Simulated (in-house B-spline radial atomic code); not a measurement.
Spin-orbit splittings of orbital energies (j = l + 1/2 less j = l - 1/2) and ratios of mean radii (lower j over upper j) along the 70-electron series, configuration [Xe] 4f14 5d2. Computed with a radial B-spline atomic code at the basis-set limit: Dirac-Hartree-Fock, average of the configuration, finite nuclei.

```csv
ion,Z,splitting of 5p (eV),radius ratio of 5p,splitting of 4p (eV),radius ratio of 4p,splitting of 4d (eV),radius ratio of 4d
Hf2+,72,8.234,0.92679,60.097,0.93882,11.244,0.979
Ta3+,73,9.3961,0.92882,64.723,0.93721,12.121,0.97864
W4+,74,?,?,?,?,?,?
Re5+,75,12.159,0.9313,74.967,0.93399,14.081,0.97796
Os6+,76,13.756,0.93189,80.618,0.93238,15.165,0.97761
Ir7+,77,?,?,?,?,?,?
Pt8+,78,17.397,0.93218,93.068,0.9291,17.552,0.97692
Au9+,79,19.452,0.93198,99.905,0.92743,18.861,0.97656
Hg10+,80,21.673,0.93162,107.18,0.92574,20.249,0.9762
Tl11+,81,24.067,0.9311,114.91,0.92402,21.72,0.97582
Pb12+,82,26.643,0.93046,123.12,0.92227,23.277,0.97544
Bi13+,83,29.41,0.9297,131.83,0.92049,24.922,0.97505
Po14+,84,32.378,0.92885,141.07,0.91867,26.659,0.97465
At15+,85,35.556,0.9279,150.87,0.91681,28.491,0.97424
Rn16+,86,?,?,?,?,?,?
Fr17+,87,42.589,0.92575,172.24,0.91297,32.451,0.97338
```

(1) Fill in the row of W4+.

(2) Fill in the row of Ir7+.

(3) Fill in the row of Rn16+.

(4) With what power of Z does the column «splitting of 4d (eV)» change over this range?

## Answers

(1) splitting of 5p (eV): 10.706; radius ratio of 5p: 0.93031; splitting of 4p (eV): 69.674; radius ratio of 4p: 0.9356; splitting of 4d (eV): 13.067; radius ratio of 4d: 0.9783.

(2) splitting of 5p (eV): 15.5; radius ratio of 5p: 0.93216; splitting of 4p (eV): 86.646; radius ratio of 4p: 0.93075; splitting of 4d (eV): 16.321; radius ratio of 4d: 0.97727.

(3) splitting of 5p (eV): 38.956; radius ratio of 5p: 0.92686; splitting of 4p (eV): 161.25; radius ratio of 4p: 0.91491; splitting of 4d (eV): 30.42; radius ratio of 4d: 0.97381.

(4) A fit of the logarithm of its size against log Z from Z = 72 to 87 has slope 5.62. An unscreened hydrogenic electron would give 4 at low Z; screening and relativity both raise the apparent power.

Timing: 16 timed runs behind this needed 1.1 to 2.3 s of wall time each (median 1.5 s), on one thread (processor not recorded).
